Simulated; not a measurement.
# Nudged elastic band run: FH$_{7}$O$_{2}$Si$_{2}$

Input file:

```yaml
crystal:
  periodic: [false, false, false]
  atoms:
    - { symbol: Si, position_ang: [-2.197422, 0.290282, -0.560589] }
    - { symbol: F, position_ang: [-1.223258, -0.519398, -1.61558] }
    - { symbol: H, position_ang: [-3.427722, 0.684514, -1.28535] }
    - { symbol: H, position_ang: [-2.462767, -0.686811, 0.528979] }
    - { symbol: O, position_ang: [-1.412308, 1.644216, -0.079248] }
    - { symbol: H, position_ang: [0.552298, -0.196905, -0.849892] }
    - { symbol: O, position_ang: [0.927019, 0.23009, -0.064129] }
    - { symbol: Si, position_ang: [2.160499, -0.56383, 0.748706] }
    - { symbol: H, position_ang: [-0.487966, 1.462531, 0.173131] }
    - { symbol: H, position_ang: [2.476323, 0.284716, 1.928411] }
    - { symbol: H, position_ang: [1.726965, -1.922377, 1.194031] }
    - { symbol: H, position_ang: [3.368339, -0.706926, -0.118473] }
basis:
  gaussian: { orbitals: def2-SVP }
hamiltonian:
  xc: pbe0
  dispersion: d4
neb:
  order_check: false
  images: 3
  f_tol: 0.05
  max_iterations: 60
  climbing: false
  final_atoms:
    - { symbol: Si, position_ang: [-1.15140129, 0.60848803, -0.30310998] }
    - { symbol: F, position_ang: [-1.21526144, -2.23577346, -1.37287165] }
    - { symbol: H, position_ang: [-1.1679756, 0.90818981, -1.75103946] }
    - { symbol: H, position_ang: [-2.40964333, 0.01681675, 0.21577539] }
    - { symbol: O, position_ang: [-0.7775479, 2.03447973, 0.45701988] }
    - { symbol: H, position_ang: [-0.58428892, -1.84267817, -0.80298226] }
    - { symbol: O, position_ang: [0.07594287, -0.50106295, 0.02545216] }
    - { symbol: Si, position_ang: [1.69292445, -0.3015605, 0.4408445] }
    - { symbol: H, position_ang: [-0.93925395, 2.0939159, 1.40278137] }
    - { symbol: H, position_ang: [1.79664848, 0.25622053, 1.82008344] }
    - { symbol: H, position_ang: [2.31383543, -1.65278747, 0.39024624] }
    - { symbol: H, position_ang: [2.36602119, 0.61585379, -0.52220262] }
  initial_path:
    images:
      - { positions_ang: [[-2.197422, 0.290282, -0.560589], [-1.223258, -0.519398, -1.61558], [-3.427722, 0.684514, -1.28535], [-2.462767, -0.686811, 0.528979], [-1.412308, 1.644216, -0.079248], [0.552298, -0.196905, -0.849892], [0.927019, 0.23009, -0.064129], [2.160499, -0.56383, 0.748706], [-0.487966, 1.462531, 0.173131], [2.476323, 0.284716, 1.928411], [1.726965, -1.922377, 1.194031], [3.368339, -0.706926, -0.118473]] }
      - { positions_ang: [[-1.81074944, 0.35205099, -0.50302284], [-1.31129743, -0.98313276, -1.4022392], [-2.39048713, 0.73598019, -1.56023491], [-2.44775207, -0.40597916, 0.4855792], [-1.18156446, 1.74884261, 0.02617922], [0.08732131, -0.83307799, -0.70455609], [0.57858012, -0.20720659, 0.0649142], [1.97690756, -0.47950778, 0.61662195], [-0.61966081, 1.75663519, 0.60798662], [2.18436856, 0.25787319, 1.86679428], [2.05883342, -1.82590389, 0.82826905], [2.87550036, -0.11647201, -0.32629449]] }
      - { positions_ang: [[-1.42407688, 0.41381999, -0.44545668], [-1.39933685, -1.44686752, -1.1888984], [-1.35325226, 0.78744638, -1.83511982], [-2.43273714, -0.12514732, 0.44217941], [-0.95082092, 1.85346922, 0.13160643], [-0.37765537, -1.46925097, -0.55922018], [0.23014124, -0.64450318, 0.1939574], [1.79331612, -0.39518556, 0.48453791], [-0.75135562, 2.05073938, 1.04284224], [1.89241411, 0.23103039, 1.80517757], [2.39070185, -1.72943078, 0.46250711], [2.38266173, 0.47398197, -0.53411599]] }
      - { positions_ang: [[-1.28773908, 0.51115401, -0.37428333], [-1.30729915, -1.84132049, -1.28088503], [-1.26061393, 0.84781809, -1.79307964], [-2.42119023, -0.05416529, 0.3289774], [-0.86418441, 1.94397447, 0.29431315], [-0.48097214, -1.65596457, -0.68110122], [0.15304205, -0.57278306, 0.10970478], [1.74312029, -0.34837303, 0.4626912], [-0.84530478, 2.07232764, 1.2228118], [1.8445313, 0.24362546, 1.8126305], [2.35226864, -1.69110913, 0.42637667], [2.37434146, 0.54491788, -0.5281593]] }
      - { positions_ang: [[-1.15140129, 0.60848803, -0.30310998], [-1.21526144, -2.23577346, -1.37287165], [-1.1679756, 0.90818981, -1.75103946], [-2.40964333, 0.01681675, 0.21577539], [-0.7775479, 2.03447973, 0.45701988], [-0.58428892, -1.84267817, -0.80298226], [0.07594287, -0.50106295, 0.02545216], [1.69292445, -0.3015605, 0.4408445], [-0.93925395, 2.0939159, 1.40278137], [1.79664848, 0.25622053, 1.82008344], [2.31383543, -1.65278747, 0.39024624], [2.36602119, 0.61585379, -0.52220262]] }
```

Run as:

```bash
$ dft run input.yaml --threads 2 --pin off --max-ram 3072MiB --backend cpu --events-out ev --progress --plain --runs-dir out
```

Output, in part (warnings, iteration lines, the closing report on the highest movable image, with atoms numbered from 0):

```
NEB end point (image 0): max|allowed force component| = 1.216e-2 eV/Å (the criterion of neb.relax_end_points is 1.000e-2)
NEB end point (image 4): max|allowed force component| = 1.718e-2 eV/Å (the criterion of neb.relax_end_points is 1.000e-2)
NEB iter   1: max|band force component| = 1.061e1 eV/Å  barrier→ = 3.8070 eV  barrier← = 3.4135 eV  Δτ_max = 0.1952 Å  (118 SCF iters)
NEB iter   2: max|band force component| = 3.592e0 eV/Å  barrier→ = 1.6513 eV  barrier← = 1.2579 eV  Δτ_max = 0.1975 Å  (86 SCF iters)
NEB iter   3: max|band force component| = 2.959e0 eV/Å  barrier→ = 1.6447 eV  barrier← = 1.2513 eV  Δτ_max = 0.1986 Å  (80 SCF iters)
NEB iter   4: max|band force component| = 2.354e0 eV/Å  barrier→ = 1.8692 eV  barrier← = 1.4758 eV  Δτ_max = 0.1979 Å  (83 SCF iters)
NEB iter   5: max|band force component| = 1.857e0 eV/Å  barrier→ = 1.4789 eV  barrier← = 1.0855 eV  Δτ_max = 0.1996 Å  (83 SCF iters)
NEB iter   6: max|band force component| = 3.166e0 eV/Å  barrier→ = 0.9026 eV  barrier← = 0.5091 eV  Δτ_max = 0.0984 Å  (79 SCF iters)
NEB iter   7: max|band force component| = 1.322e0 eV/Å  barrier→ = 0.9046 eV  barrier← = 0.5112 eV  Δτ_max = 0.1500 Å  (73 SCF iters)
NEB iter   8: max|band force component| = 3.810e-1 eV/Å  barrier→ = 0.8015 eV  barrier← = 0.4081 eV  Δτ_max = 0.1975 Å  (71 SCF iters)
NEB iter   9: max|band force component| = 5.273e-1 eV/Å  barrier→ = 0.6777 eV  barrier← = 0.2842 eV  Δτ_max = 0.0990 Å  (77 SCF iters)
NEB iter  10: max|band force component| = 2.222e-1 eV/Å  barrier→ = 0.6148 eV  barrier← = 0.2214 eV  Δτ_max = 0.1987 Å  (71 SCF iters)
NEB iter  11: max|band force component| = 1.770e-1 eV/Å  barrier→ = 0.5342 eV  barrier← = 0.1408 eV  Δτ_max = 0.1739 Å  (76 SCF iters)
NEB iter  12: max|band force component| = 1.641e-1 eV/Å  barrier→ = 0.5150 eV  barrier← = 0.1216 eV  Δτ_max = 0.0362 Å  (72 SCF iters)
NEB iter  13: max|band force component| = 8.304e-2 eV/Å  barrier→ = 0.5111 eV  barrier← = 0.1177 eV  Δτ_max = 0.1934 Å  (78 SCF iters)
NEB iter  14: max|band force component| = 3.004e-1 eV/Å  barrier→ = 0.5710 eV  barrier← = 0.1776 eV  Δτ_max = 0.0993 Å  (77 SCF iters)
NEB iter  15: max|band force component| = 5.479e-2 eV/Å  barrier→ = 0.5236 eV  barrier← = 0.1302 eV  Δτ_max = 0.0931 Å  (74 SCF iters)
NEB iter  16: max|band force component| = 6.558e-2 eV/Å  barrier→ = 0.5112 eV  barrier← = 0.1178 eV  Δτ_max = 0.0284 Å  (72 SCF iters)
NEB iter  17: max|band force component| = 5.334e-2 eV/Å  barrier→ = 0.5139 eV  barrier← = 0.1205 eV  Δτ_max = 0.0445 Å  (75 SCF iters)
NEB iter  18: max|band force component| = 5.181e-2 eV/Å  barrier→ = 0.5125 eV  barrier← = 0.1190 eV  Δτ_max = 0.0465 Å  (76 SCF iters)
NEB iter  19: max|band force component| = 3.697e-2 eV/Å  barrier→ = 0.5113 eV  barrier← = 0.1178 eV  Δτ_max = 0.0000 Å  (148 SCF iters)
Total energy: -22659.33863313 eV, -832.7153357162 hartree
Atom 0 at    -1.300501     0.471880    -0.176366 Å, force     0.081687     0.037113     0.074140 eV/Å
Atom 1 at    -1.015519    -1.705828    -1.928274 Å, force     0.009678    -0.202775    -0.027600 eV/Å
Atom 2 at    -1.764709     0.786720    -1.543296 Å, force     0.171119    -0.055808     0.004655 eV/Å
Atom 3 at    -2.309116    -0.290126     0.607366 Å, force     0.025144     0.018105     0.019281 eV/Å
Atom 4 at    -0.923139     1.944668     0.479808 Å, force    -0.023589     0.036306     0.088916 eV/Å
Atom 5 at    -0.356531    -1.492007    -1.290295 Å, force    -0.084311    -0.042460    -0.112204 eV/Å
Atom 6 at     0.123208    -0.457771    -0.100876 Å, force    -0.044021     0.055199    -0.075536 eV/Å
Atom 7 at     1.680665    -0.327126     0.506320 Å, force    -0.025038     0.030218     0.000197 eV/Å
Atom 8 at    -0.546905     1.940067     1.364151 Å, force    -0.042017     0.086923     0.082942 eV/Å
Atom 9 at     1.742736     0.829260     1.450054 Å, force     0.007618     0.010380    -0.010354 eV/Å
Atom 10 at     2.031714    -1.572067     1.248438 Å, force    -0.070905     0.000364    -0.047300 eV/Å
Atom 11 at     2.638096    -0.127568    -0.617035 Å, force    -0.005365     0.026436     0.002863 eV/Å
Dipole moment:     0.375650     0.155990     0.576408 e Å
```

The forces met the threshold. No image climbed, so the highest image needn't sit at the top of the path. A band with more images between the same ends climbed to 1.08 eV, so this one has probably stepped over the top. So few images can step over the top or miss a turn of the path. The orbitals stay closed-shell, which can raise the energy where a bond breaks towards radicals; this wasn't checked here.

Final band (atoms are numbered from 1 in the order of the input):

```csv
image,path coordinate (Å),energy (kJ/mol),Si1–F2 (Å),H6–O7 (Å),Si1–O7 (Å)
0,0.00,0.0,1.65,0.97,3.16
1,1.98,2.2,1.65,0.97,3.17
2,3.96,47.7,1.68,0.98,2.50
3,5.94,49.3,2.81,1.65,1.70
4,7.92,38.0,3.04,1.71,1.69
```

The run took 2.2 min on 2 threads of Intel(R) Xeon(R) 6975P-C (Granite Rapids) (shared host), peak memory 0.29 GiB.
